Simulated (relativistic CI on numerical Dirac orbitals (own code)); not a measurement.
Inner-shell lines of Rg LXXXVII

Method of calculation: Dirac-Coulomb-Breit CI, separate exchange-only KLI orbitals for each configuration, model QED, unscaled Slater integrals (own radial code, finite nucleus).

Configurations in the expansion (outside the closed core 2s2 2p6 3s2 3p6): 1s²3d⁷, 1s3d⁷4p. Levels of other configurations are missing.

The table holds the strongest lines. The upper levels have an inner-shell vacancy. Auger decay, open to those above the ionisation limit, is not computed, and radiative decays to configurations outside the model are missing too. Absolute energies can be off by a few tenths of a per cent, so close lines can change order. LS names give the leading component, which can be well under half, for lower levels too. Brackets number the levels in order of energy.

| λ (Å) | Upper | Lower | A (s⁻¹) | gA (s⁻¹) |
| --- | --- | --- | --- | --- |
| 0.066957 | 1s3d⁷4p ⁴G°11/2 [20] | 1s²3d⁷ ⁴F9/2 [1] | 3.39e+15 | 4.07e+16 |
| 0.066956 | 1s3d⁷4p ⁴F°9/2 [21] | 1s²3d⁷ ⁴F9/2 [1] | 3.15e+15 | 3.15e+16 |
| 0.0669522 | 1s3d⁷4p ²I°13/2 [37] | 1s²3d⁷ ²H11/2 [7] | 3.41e+15 | 4.78e+16 |
| 0.0669513 | 1s3d⁷4p ⁴G°11/2 [34] | 1s²3d⁷ ⁴F9/2 [5] | 3.25e+15 | 3.90e+16 |
| 0.0669508 | 1s3d⁷4p ²G°9/2 [50] | 1s²3d⁷ ²F7/2 [10] | 3.01e+15 | 3.01e+16 |
| 0.0669506 | 1s3d⁷4p ⁴G°9/2 [32] | 1s²3d⁷ ⁴F7/2 [4] | 3.02e+15 | 3.02e+16 |
| 0.0669482 | 1s3d⁷4p ⁴G°11/2 [44] | 1s²3d⁷ ²H11/2 [7] | 2.90e+15 | 3.48e+16 |
| 0.0669454 | 1s3d⁷4p ²H°11/2 [69] | 1s²3d⁷ ²H9/2 [15] | 3.41e+15 | 4.10e+16 |
| 0.0665884 | 1s3d⁷4p ⁴G°11/2 [90] | 1s²3d⁷ ⁴F9/2 [1] | 7.82e+15 | 9.38e+16 |
| 0.0665881 | 1s3d⁷4p ²D°5/2 [101] | 1s²3d⁷ ²P3/2 [2] | 7.44e+15 | 4.46e+16 |
| 0.0665881 | 1s3d⁷4p ²F°7/2 [109] | 1s²3d⁷ ²D5/2 [3] | 8.37e+15 | 6.69e+16 |
| 0.0665879 | 1s3d⁷4p ²G°9/2 [91] | 1s²3d⁷ ⁴F9/2 [1] | 8.18e+15 | 8.18e+16 |
| 0.0665867 | 1s3d⁷4p ²D°5/2 [110] | 1s²3d⁷ ²D5/2 [3] | 6.69e+15 | 4.01e+16 |
| 0.0665861 | 1s3d⁷4p ²F°7/2 [93] | 1s²3d⁷ ⁴F9/2 [1] | 4.63e+15 | 3.70e+16 |
| 0.0665823 | 1s3d⁷4p ⁴D°7/2 [148] | 1s²3d⁷ ⁴P5/2 [8] | 5.65e+15 | 4.52e+16 |
| 0.0665822 | 1s3d⁷4p ⁴F°7/2 [123] | 1s²3d⁷ ⁴F7/2 [4] | 6.75e+15 | 5.40e+16 |
| 0.0665818 | 1s3d⁷4p ⁴G°9/2 [126] | 1s²3d⁷ ⁴F7/2 [4] | 5.60e+15 | 5.60e+16 |
| 0.0665812 | 1s3d⁷4p ⁴G°11/2 [131] | 1s²3d⁷ ⁴F9/2 [5] | 6.79e+15 | 8.15e+16 |
| 0.0665811 | 1s3d⁷4p ²I°13/2 [149] | 1s²3d⁷ ²H11/2 [7] | 7.32e+15 | 1.03e+17 |
| 0.0665803 | 1s3d⁷4p ²G°9/2 [137] | 1s²3d⁷ ⁴F9/2 [5] | 5.31e+15 | 5.31e+16 |
| 0.0665801 | 1s3d⁷4p ²F°5/2 [181] | 1s²3d⁷ ²D3/2 [12] | 6.63e+15 | 3.98e+16 |
| 0.0665799 | 1s3d⁷4p ⁴P°5/2 [157] | 1s²3d⁷ ⁴P5/2 [8] | 5.55e+15 | 3.33e+16 |
| 0.0665799 | 1s3d⁷4p ²G°7/2 [169] | 1s²3d⁷ ²F7/2 [10] | 4.65e+15 | 3.72e+16 |
| 0.0665797 | 1s3d⁷4p ²F°7/2 [174] | 1s²3d⁷ ²F5/2 [11] | 5.37e+15 | 4.30e+16 |
| 0.0665795 | 1s3d⁷4p ²G°9/2 [171] | 1s²3d⁷ ²F7/2 [10] | 5.62e+15 | 5.62e+16 |
| 0.0665784 | 1s3d⁷4p ²H°11/2 [160] | 1s²3d⁷ ²H11/2 [7] | 5.99e+15 | 7.19e+16 |
| 0.0665763 | 1s3d⁷4p ⁴F°5/2 [187] | 1s²3d⁷ ⁴F5/2 [13] | 6.95e+15 | 4.17e+16 |
| 0.0665749 | 1s3d⁷4p ²G°9/2 [210] | 1s²3d⁷ ²G7/2 [16] | 3.75e+15 | 3.75e+16 |
| 0.0665747 | 1s3d⁷4p ²F°7/2 [223] | 1s²3d⁷ ²D5/2 [18] | 6.67e+15 | 5.34e+16 |
| 0.0665736 | 1s3d⁷4p ²I°11/2 [208] | 1s²3d⁷ ²H9/2 [15] | 7.25e+15 | 8.70e+16 |
| 0.0665731 | 1s3d⁷4p ²G°7/2 [213] | 1s²3d⁷ ²G7/2 [16] | 5.42e+15 | 4.34e+16 |
| 0.066572 | 1s3d⁷4p ²H°9/2 [217] | 1s²3d⁷ ²G7/2 [16] | 3.28e+15 | 3.28e+16 |
| 0.0665719 | 1s3d⁷4p ²D°5/2 [225] | 1s²3d⁷ ²D5/2 [18] | 6.74e+15 | 4.04e+16 |
| 0.0665703 | 1s3d⁷4p ²H°9/2 [217] | 1s²3d⁷ ²H9/2 [15] | 3.17e+15 | 3.17e+16 |
| 0.0665661 | 1s3d⁷4p ²F°5/2 [232] | 1s²3d⁷ ²D3/2 [19] | 7.32e+15 | 4.39e+16 |

The calculation behind this took 0.24 s of wall time on one thread (processor not recorded).
